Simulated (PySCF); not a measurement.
PySCF input for C3H4O3, SMILES O1CCOC1=O (connectivity only; charge and spin as stated), charge -1, multiplicity 2, r2SCAN/def2-SVPD. The structure is a stationary point at B3LYP-D3(BJ)/def2-SVPD. The spin state was assumed, not searched. Other conformers were not sampled.

```python
import numpy as np
from pyscf import gto, scf, dft, lo
from pyscf.data import radii
from pyscf.prop.polarizability import uks as pol

mol = gto.M(
    atom='''
    O     2.07562955   -0.11994976   -0.01655362
    C     0.87690347   -0.12293641   -0.31379707
    O    -0.01584662   -1.09692078    0.35491910
    C    -1.31675585   -0.70138053    0.03877356
    C    -1.25530948    0.84794351    0.00434739
    O     0.10410067    1.15346204   -0.12839023
    H    -2.01541943   -1.08616704    0.79905473
    H    -1.62340664   -1.09309916   -0.95437362
    H    -1.85062320    1.25346511   -0.83934070
    H    -1.65064839    1.29130981    0.93891428
    ''',
    basis='def2-SVPD',
    charge=-1,
    spin=1,
    max_memory=1600,
    verbose=4,
)
mf = dft.UKS(mol, xc='r2scan').density_fit(auxbasis='def2-universal-jkfit')
mf.grids.level = 4
mf.conv_tol = 1e-10
mf.max_cycle = 100
mf.kernel()
fine, coarse = mf.grids, dft.Grids(mol).set(level=1).build(with_non0tab=True)
for _ in range(3):  # follow internal instabilities
    mf.grids = coarse
    mo, _, stable, _ = mf.stability(return_status=True, nroots=4)
    mf.grids = fine
    if stable:
        break
    mf.kernel(mf.make_rdm1(mo, mf.mo_occ))
mf.analyze()

# [left out here: the lines that compute and print the populations, bond orders and multipoles]
```

Log of the run:

```
PySCF version 2.14.0

[INPUT] verbose = 4
[INPUT] num. atoms = 10
[INPUT] num. electrons = 47
[INPUT] charge = -1
[INPUT] spin (= nelec alpha-beta = 2S) = 1
[INPUT] symmetry False subgroup None
[INPUT] Mole.unit = angstrom
[INPUT] Symbol           X                Y                Z      unit          X                Y                Z       unit  Magmom
[INPUT]  1 O      2.075629550000  -0.119949760000  -0.016553620000 AA    3.922371385554  -0.226672195107  -0.031281808170 Bohr   0.0
[INPUT]  2 C      0.876903470000  -0.122936410000  -0.313797070000 AA    1.657107395981  -0.232316145637  -0.592990520991 Bohr   0.0
[INPUT]  3 O     -0.015846620000  -1.096920780000   0.354919100000 AA   -0.029945771800  -2.072879854544   0.670699895377 Bohr   0.0
[INPUT]  4 C     -1.316755850000  -0.701380530000   0.038773560000 AA   -2.488307929419  -1.325417110802   0.073271409274 Bohr   0.0
[INPUT]  5 C     -1.255309480000   0.847943510000   0.004347390000 AA   -2.372191118770   1.602381003002   0.008215376457 Bohr   0.0
[INPUT]  6 O      0.104100670000   1.153462040000  -0.128390230000 AA    0.196721755684   2.179727350682  -0.242622371770 Bohr   0.0
[INPUT]  7 H     -2.015419430000  -1.086167040000   0.799054730000 AA   -3.808590748827  -2.052558231130   1.509994598238 Bohr   0.0
[INPUT]  8 H     -1.623406640000  -1.093099160000  -0.954373620000 AA   -3.067793938400  -2.065658039392  -1.803504762310 Bohr   0.0
[INPUT]  9 H     -1.850623200000   1.253465110000  -0.839340700000 AA   -3.497171007766   2.368705764598  -1.586124048201 Bohr   0.0
[INPUT] 10 H     -1.650648390000   1.291309810000   0.938914280000 AA   -3.119273385054   2.440221882864   1.774290843643 Bohr   0.0

nuclear repulsion = 240.183144203449
number of shells = 67
number of NR pGTOs = 229
number of NR cGTOs = 161
basis = def2-SVPD
ecp = {}


******** <class 'pyscf.df.df_jk.DFUKS'> ********
method = DFUKS
initial guess = minao
damping factor = 0
level_shift factor = 0
DIIS = <class 'pyscf.scf.diis.CDIIS'>
diis_start_cycle = 1
diis_space = 8
diis_damp = 0
SCF conv_tol = 1e-10
SCF conv_tol_grad = None
SCF max_cycles = 100
direct_scf = False
number electrons alpha = 24  beta = 23
XC library pyscf.dft.libxc version 7.1.2
    S. Lehtola, C. Steigemann, M. J. T. Oliveira, and M. A. L. Marques,  SoftwareX 7, 1–5 (2018)
XC functionals = r2scan
    J. W. Furness, A. D. Kaplan, J. Ning, J. P. Perdew, and J. Sun,  J. Phys. Chem. Lett. 11, 8208–8215 (2020)
    J. W. Furness, A. D. Kaplan, J. Ning, J. P. Perdew, and J. Sun,  J. Phys. Chem. Lett. 11, 9248–9248 (2020)
    J. W. Furness, A. D. Kaplan, J. Ning, J. P. Perdew, and J. Sun,  J. Phys. Chem. Lett. 11, 8208–8215 (2020)
    J. W. Furness, A. D. Kaplan, J. Ning, J. P. Perdew, and J. Sun,  J. Phys. Chem. Lett. 11, 9248–9248 (2020)
radial grids:
    Treutler-Ahlrichs [JCP 102, 346 (1995); DOI:10.1063/1.469408] (M4) radial grids

becke partition: Becke, JCP 88, 2547 (1988); DOI:10.1063/1.454033
pruning grids: <function nwchem_prune>
grids dens level: 4
symmetrized grids: False
atomic radii adjust function: <function treutler_atomic_radii_adjust>
small_rho_cutoff = 0
Set gradient conv threshold to 1e-05
tot grids = 233440
init E= -342.522007687473
  alpha nocc = 24  HOMO = -0.148786250990758  LUMO = 0.00275200624544425
  beta  nocc = 23  HOMO = -0.332559265024211  LUMO = -0.148786250990757

WARN: HOMO -0.148786250990758 >= LUMO -0.148786250990757

cycle= 1 E= -341.715908073626  delta_E= 0.806  |g|= 0.757  |ddm|= 3.52
  alpha nocc = 24  HOMO = 0.177820487984642  LUMO = 0.198262072119371
  beta  nocc = 23  HOMO = 0.165175584950089  LUMO = 0.184169587540637
  HOMO = 0.177820487985  LUMO = 0.184169587541  gap/eV = 0.17277
cycle= 2 E= -339.04076806965  delta_E= 2.68  |g|= 2.13  |ddm|= 88.4
  alpha nocc = 24  HOMO = 0.0380613095566646  LUMO = 0.189303937777102
  beta  nocc = 23  HOMO = -0.0332734578397127  LUMO = 0.109499136701714
  HOMO = 0.0380613095567  LUMO = 0.109499136702  gap/eV = 1.94392
cycle= 3 E= -341.833812736182  delta_E= -2.79  |g|= 0.488  |ddm|= 88.3
  alpha nocc = 24  HOMO = 0.0767850201142393  LUMO = 0.174317352208058
  beta  nocc = 23  HOMO = -0.0473147885996146  LUMO = 0.144592530295304
  HOMO = 0.0767850201142  LUMO = 0.144592530295  gap/eV = 1.84514
cycle= 4 E= -341.945570790896  delta_E= -0.112  |g|= 0.142  |ddm|= 3.87
  alpha nocc = 24  HOMO = 0.0914958034996523  LUMO = 0.171221275146551
  beta  nocc = 23  HOMO = -0.0335389642844586  LUMO = 0.156593401542884
  HOMO = 0.0914958034997  LUMO = 0.156593401543  gap/eV = 1.77140
cycle= 5 E= -341.950459468579  delta_E= -0.00489  |g|= 0.103  |ddm|=  3.3
  alpha nocc = 24  HOMO = 0.0825281240244777  LUMO = 0.17014059756994
  beta  nocc = 23  HOMO = -0.0339124583391781  LUMO = 0.155029640904049
  HOMO = 0.0825281240245  LUMO = 0.155029640904  gap/eV = 1.97287
cycle= 6 E= -341.954598466692  delta_E= -0.00414  |g|= 0.028  |ddm|= 1.16
  alpha nocc = 24  HOMO = 0.0852567471468988  LUMO = 0.172052098406302
[...]
pop of  2 O 1s        0.99996 | 0.99996
pop of  2 O 2s        0.83610 | 0.82968
pop of  2 O 3s        0.00362 | 0.00289
pop of  2 O 4s        0.00606 | 0.00081
pop of  2 O 2px       0.63345 | 0.63110
pop of  2 O 2py       0.85534 | 0.85425
pop of  2 O 2pz       0.90264 | 0.85350
pop of  2 O 3px       0.00314 | 0.00219
pop of  2 O 3py       0.00237 | 0.00237
pop of  2 O 3pz       0.00191 | 0.00188
pop of  2 O 4px       0.00129 | 0.00050
pop of  2 O 4py       0.00045 | 0.00047
pop of  2 O 4pz       0.00124 | 0.00049
pop of  2 O 3dxy      0.00086 | 0.00084
pop of  2 O 3dyz      0.00119 | 0.00123
pop of  2 O 3dz^2     0.00114 | 0.00085
pop of  2 O 3dxz      0.00070 | 0.00056
pop of  2 O 3dx2-y2    0.00094 | 0.00091
pop of  2 O 4dxy      0.00027 | 0.00024
pop of  2 O 4dyz      0.00038 | 0.00041
pop of  2 O 4dz^2     0.00118 | 0.00038
pop of  2 O 4dxz      0.00028 | 0.00026
pop of  2 O 4dx2-y2    0.00059 | 0.00051
pop of  3 C 1s        0.99994 | 0.99994
pop of  3 C 2s        0.49549 | 0.49578
pop of  3 C 3s        0.00347 | 0.00230
pop of  3 C 4s        0.00444 | 0.00050
pop of  3 C 2px       0.43796 | 0.43286
pop of  3 C 2py       0.50765 | 0.50609
pop of  3 C 2pz       0.54208 | 0.54014
pop of  3 C 3px       0.00297 | 0.00225
pop of  3 C 3py       0.00188 | 0.00187
pop of  3 C 3pz       0.00217 | 0.00216
pop of  3 C 3dxy      0.00134 | 0.00136
pop of  3 C 3dyz      0.00044 | 0.00021
pop of  3 C 3dz^2     0.00141 | 0.00072
pop of  3 C 3dxz      0.00188 | 0.00202
pop of  3 C 3dx2-y2    0.00123 | 0.00124
pop of  3 C 4dxy      0.00058 | 0.00054
pop of  3 C 4dyz      0.00051 | 0.00050
pop of  3 C 4dz^2     0.00140 | 0.00036
pop of  3 C 4dxz      0.00055 | 0.00046
pop of  3 C 4dx2-y2    0.00023 | 0.00021
pop of  4 C 1s        0.99994 | 0.99994
pop of  4 C 2s        0.49604 | 0.49667
pop of  4 C 3s        0.00299 | 0.00233
pop of  4 C 4s        0.00365 | 0.00044
pop of  4 C 2px       0.43091 | 0.42375
pop of  4 C 2py       0.51244 | 0.51296
pop of  4 C 2pz       0.54308 | 0.54351
pop of  4 C 3px       0.00304 | 0.00247
pop of  4 C 3py       0.00183 | 0.00181
pop of  4 C 3pz       0.00207 | 0.00209
pop of  4 C 3dxy      0.00122 | 0.00126
pop of  4 C 3dyz      0.00046 | 0.00024
pop of  4 C 3dz^2     0.00071 | 0.00058
pop of  4 C 3dxz      0.00252 | 0.00246
pop of  4 C 3dx2-y2    0.00133 | 0.00116
pop of  4 C 4dxy      0.00063 | 0.00053
pop of  4 C 4dyz      0.00070 | 0.00055
pop of  4 C 4dz^2     0.00080 | 0.00041
pop of  4 C 4dxz      0.00031 | 0.00030
pop of  4 C 4dx2-y2    0.00034 | 0.00028
pop of  5 O 1s        0.99996 | 0.99996
pop of  5 O 2s        0.83994 | 0.83094
pop of  5 O 3s        0.00357 | 0.00295
pop of  5 O 4s        0.00651 | 0.00084
pop of  5 O 2px       0.64495 | 0.64316
pop of  5 O 2py       0.81450 | 0.79353
pop of  5 O 2pz       0.94263 | 0.90236
pop of  5 O 3px       0.00306 | 0.00214
pop of  5 O 3py       0.00211 | 0.00213
pop of  5 O 3pz       0.00228 | 0.00251
pop of  5 O 4px       0.00084 | 0.00044
pop of  5 O 4py       0.00071 | 0.00040
pop of  5 O 4pz       0.00135 | 0.00055
pop of  5 O 3dxy      0.00091 | 0.00083
pop of  5 O 3dyz      0.00079 | 0.00072
pop of  5 O 3dz^2     0.00125 | 0.00097
pop of  5 O 3dxz      0.00043 | 0.00040
pop of  5 O 3dx2-y2    0.00126 | 0.00128
pop of  5 O 4dxy      0.00027 | 0.00024
pop of  5 O 4dyz      0.00058 | 0.00018
pop of  5 O 4dz^2     0.00097 | 0.00055
pop of  5 O 4dxz      0.00034 | 0.00027
pop of  5 O 4dx2-y2    0.00057 | 0.00055
pop of  6 H 1s        0.45861 | 0.46090
pop of  6 H 2s        0.00287 | 0.00289
pop of  6 H 2px       0.00136 | 0.00037
pop of  6 H 2py       0.00039 | 0.00034
pop of  6 H 2pz       0.00037 | 0.00029
pop of  6 H 3px       0.00133 | 0.00056
pop of  6 H 3py       0.00046 | 0.00040
pop of  6 H 3pz       0.00030 | 0.00025
pop of  7 H 1s        0.47319 | 0.46802
pop of  7 H 2s        0.00435 | 0.00291
pop of  7 H 2px       0.00134 | 0.00052
pop of  7 H 2py       0.00043 | 0.00026
pop of  7 H 2pz       0.00161 | 0.00036
pop of  7 H 3px       0.00194 | 0.00052
pop of  7 H 3py       0.00042 | 0.00041
pop of  7 H 3pz       0.00261 | 0.00042
pop of  8 H 1s        0.47065 | 0.46752
pop of  8 H 2s        0.00319 | 0.00288
pop of  8 H 2px       0.00073 | 0.00056
pop of  8 H 2py       0.00035 | 0.00032
pop of  8 H 2pz       0.00066 | 0.00030
pop of  8 H 3px       0.00114 | 0.00076
pop of  8 H 3py       0.00042 | 0.00042
pop of  8 H 3pz       0.00098 | 0.00027
pop of  9 H 1s        0.46549 | 0.46598
pop of  9 H 2s        0.00294 | 0.00295
pop of  9 H 2px       0.00170 | 0.00041
pop of  9 H 2py       0.00032 | 0.00028
pop of  9 H 2pz       0.00033 | 0.00032
pop of  9 H 3px       0.00167 | 0.00057
pop of  9 H 3py       0.00042 | 0.00043
pop of  9 H 3pz       0.00031 | 0.00034
In total            24.00000 | 23.00000
 [note: PySCF takes these on meta-Lowdin orbitals]
 ** Mulliken atomic charges   ( Nelec_alpha | Nelec_beta ) **
charge of  0O =     -0.60369  (     4.39424      4.20945 )
charge of  1C =      0.28729  (     3.16533      2.54738 )
charge of  2O =     -0.44140  (     4.25512      4.18628 )
charge of  3C =      0.00088  (     3.00761      2.99151 )
charge of  4C =      0.00123  (     3.00502      2.99375 )
charge of  5O =     -0.45771  (     4.26981      4.18790 )
charge of  6H =      0.06830  (     0.46568      0.46601 )
charge of  7H =      0.04070  (     0.48589      0.47341 )
charge of  8H =      0.04885  (     0.47812      0.47303 )
charge of  9H =      0.05554  (     0.47318      0.47127 )

WARN: System has nonzero charge -1; the dipole moment is origin-dependent.
Location of origin: [0. 0. 0.]

Dipole moment(X, Y, Z, Debye): -6.18454,  0.22424,  0.33253
Mulliken charges [-0.3687 -0.1191 -0.5551  0.5288  0.5611 -0.5735 -0.2108 -0.0222 -0.121
 -0.1193] spin [-0.1845  1.6121 -0.2227 -0.0223 -0.0181 -0.1828  0.0084 -0.0075  0.0128
  0.0046]
lowdin charges [-0.3113 -0.0622 -0.3795  0.0471  0.0537 -0.3828  0.0118  0.0079  0.006
  0.0093] spin [0.2128 0.4851 0.118  0.0186 0.0078 0.1286 0.0034 0.0138 0.0046 0.0074]
meta_lowdin charges [-0.6037  0.2873 -0.4414  0.0009  0.0012 -0.4577  0.0683  0.0407  0.0488
  0.0555] spin [ 1.848e-01  6.179e-01  6.880e-02  1.610e-02  1.130e-02  8.190e-02
 -3.000e-04  1.250e-02  5.100e-03  1.900e-03]
bond order O1-C2: Mayer 0.902, Wiberg (Lowdin) 2.520
bond order O1-O3: Mayer 0.078, Wiberg (Lowdin) 0.393
bond order C2-O3: Mayer 0.020, Wiberg (Lowdin) 1.329
bond order C2-C4: Mayer 0.024, Wiberg (Lowdin) 0.222
bond order O3-C4: Mayer 0.958, Wiberg (Lowdin) 1.661
bond order C2-C5: Mayer -0.029, Wiberg (Lowdin) 0.193
bond order O3-C5: Mayer 0.076, Wiberg (Lowdin) 0.253
bond order C4-C5: Mayer 1.076, Wiberg (Lowdin) 1.031
bond order O1-O6: Mayer 0.067, Wiberg (Lowdin) 0.391
bond order C2-O6: Mayer 0.009, Wiberg (Lowdin) 1.290
bond order O3-O6: Mayer 0.065, Wiberg (Lowdin) 0.342
bond order C4-O6: Mayer 0.148, Wiberg (Lowdin) 0.248
bond order C5-O6: Mayer 0.859, Wiberg (Lowdin) 1.662
bond order O3-H7: Mayer 0.065, Wiberg (Lowdin) 0.195
bond order C4-H7: Mayer 0.947, Wiberg (Lowdin) 0.832
bond order C5-H7: Mayer 0.049, Wiberg (Lowdin) 0.137
bond order O3-H8: Mayer 0.042, Wiberg (Lowdin) 0.200
bond order C4-H8: Mayer 0.924, Wiberg (Lowdin) 0.816
bond order C5-H8: Mayer 0.057, Wiberg (Lowdin) 0.144
bond order H7-H8: Mayer 0.004, Wiberg (Lowdin) 0.134
bond order C4-H9: Mayer 0.065, Wiberg (Lowdin) 0.140
bond order C5-H9: Mayer 0.951, Wiberg (Lowdin) 0.830
bond order O6-H9: Mayer 0.045, Wiberg (Lowdin) 0.198
bond order C4-H10: Mayer 0.024, Wiberg (Lowdin) 0.141
bond order C5-H10: Mayer 0.954, Wiberg (Lowdin) 0.829
bond order O6-H10: Mayer 0.039, Wiberg (Lowdin) 0.201
bond order H9-H10: Mayer 0.014, Wiberg (Lowdin) 0.137
dipole / D [-6.1845  0.2242  0.3325] traceless quadrupole (Buckingham) / D A [[-8.2492  0.835  -0.2292]
 [ 0.835   1.146   1.2966]
 [-0.2292  1.2966  7.1032]]
ESP charges [-0.5013 -0.0707 -0.2564  0.0491  0.1806 -0.3207  0.0064 -0.0244 -0.055
 -0.0074]
Isotropic polarizability 68.8066919985
Polarizability anisotropy 16.4532479515
```

The calculation finished and met its thresholds. The highest occupied orbital of this ethylene carbonate radical anion lies at +0.084 hartree: at this level the extra electron is not bound and is held in by the finite basis, so the multipoles and polarizability depend on the basis.

The diffuse functions distort the Mulliken and plain Löwdin populations and the bond orders. Mayer orders of 0.020 and 0.009 for the ring bonds C2–O3 and C2–O6, a Wiberg order of 2.520 for O1–C2 and a Mulliken spin of 1.61 on C2 are artefacts of the partitioning; the meta-Löwdin populations are less sensitive to the basis. The printed polarizability anisotropy (bohr³) uses only the diagonal of the tensor in this frame and leaves out the off-diagonal elements (xz is 4.69 bohr³), so it is below the full anisotropy.

Cost: about 11 core-minutes (a rough figure).
